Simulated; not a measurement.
Computed with an electronic-structure code on PBE0-D4/def2-TZVP structures; ΔE is electronic, products minus reactants. CCSD(T)/CBS adds triple-zeta CCSD(T) − MP2 to the extrapolated MP2 energy (def2 sets, frozen cores). DFT in def2-TZVPP. Each species was taken in one conformer, which may not be the lowest.

`C=C[SiH2]CN` → `C=CCN[SiH3]`  (isomerisation)

| level | ΔE (kJ/mol) |
| --- | --- |
| r2SCAN0-D4 | -38.4 |
| BHLYP-D4 | -44.5 |
| BHLYP | -45.7 |
| SCS-MP2/def2-QZVPP | -43.0 |

Question: What does CCSD(T)/CBS give? (An estimate is asked.)

Answer: the program gave: -37.8 kJ/mol. The listed levels differ from it by -0.6, -6.7, -7.9, -5.2 kJ/mol.

Largest T1 diagnostic among the species: 0.011.

From r2SCAN to r2SCAN0 (25 % exact exchange), in def2-TZVPP and without D4, ΔE moves by −3.0 kJ/mol. At CCSD(T), def2-SVP lies −10.4 kJ/mol from the extrapolated value and def2-TZVPP −1.2 kJ/mol. In def2-TZVPP, CCSD(T) changes the Hartree–Fock value by +13.5 kJ/mol (the triples alone add +2.0 kJ/mol) and MP2 changes it by +11.2 kJ/mol.

CCSD(T)/CBS has its own doubt, a few kJ/mol and more with outer-core shells, so smaller differences from it don't rank the levels.

Wall-clock times of runs on species here (14 atoms): PBE0-D4/def2-TZVPP single point (2 runs), 4.2 to 5.5 s each; r2SCAN0-D4/def2-TZVPP single point (2 runs), 7 to 7.5 s each; PBE0-D4/def2-TZVP relaxation (2 runs), 67 to 72 s each; CCSD(T)/def2-TZVPP single point (2 runs), 5.4 to 6.9 min each. They ran on 4 threads (processor not recorded). The program was a development build.
